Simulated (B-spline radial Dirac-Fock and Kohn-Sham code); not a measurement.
## Lr⁵³⁺: scattering cross sections and density moments

System: the Lr⁵³⁺ ion, [Kr] 4d10 4f4.

Input file task.json (cfg lists n, l and occupation; rrms is the nuclear radius in fm):

```json
{"items": [{
  "Z": 103,
  "q": 53,
  "cfg": [[1, 0, 2], [2, 0, 2], [2, 1, 6], [3, 0, 2], [3, 1, 6], [3, 2, 10], [4, 0, 2], [4, 1, 6], [4, 2, 10], [4, 3, 4]],
  "A": 266,
  "rrms": 5.9465,
  "do": ["scatter"],
  "s": [0.0, 0.07, 0.09, 0.11, 0.14, 0.17, 0.21, 0.26, 0.32, 0.39, 0.48, 0.6, 0.74, 0.92, 1.13, 1.4, 1.73, 2.14, 2.65, 3.28, 4.05, 5.01, 6.2],
  "pz": [0, 0.1, 0.2, 0.3, 0.4, 0.5, 0.6, 0.8, 1.0, 1.2, 1.4, 1.6, 1.8, 2.0, 2.5, 3.0, 4.0, 5.0, 7.0, 10.0, 15.0, 20.0, 30.0, 40.0, 60.0, 100.0],
  "hv_scatter": [1000, 5000, 8047.8, 10000, 20000, 30000, 50000, 200000]
}]}
```

Run with: `python xray_run.py task.json out`

Level of theory: relativistic Hartree-Fock (Dirac-Fock) wave functions, averaged over the configuration; a radial atomic solver.

```
Sum of ⟨r⟩                          : 8.515 bohr
Sum of ⟨r²⟩                         : 2.158 bohr²
Sum of ⟨1/r⟩                        : 880.28 per bohr
Langevin diamagnetic susceptibility : -1.71 × 10⁻⁶ cm³/mol
Lamb shielding (α²/3)Σ⟨1/r⟩         : 15630 ppm
```

Coherent scattering is the Thomson cross section weighted by f₀², without anomalous dispersion; incoherent scattering is Klein-Nishina weighted by S. The Lamb formula is the non-relativistic shielding expression. Electron correlation is left out. A dash stands where the photon energy is too low for the impulse approximation behind that column.

```tsv
hν (keV)	coherent (b)	incoherent (b)	incoherent per electron (b)
1	1660	–	–
5	1581	–	–
8.0478	1464	–	–
10	1373	–	–
20	894.7	5.901	0.118
30	584.6	9.014	0.180
50	312.2	13.10	0.262
200	35.26	16.87	0.337
```

Values without a named source are computed, but for edge energies of neutral atoms, which are taken from tables.
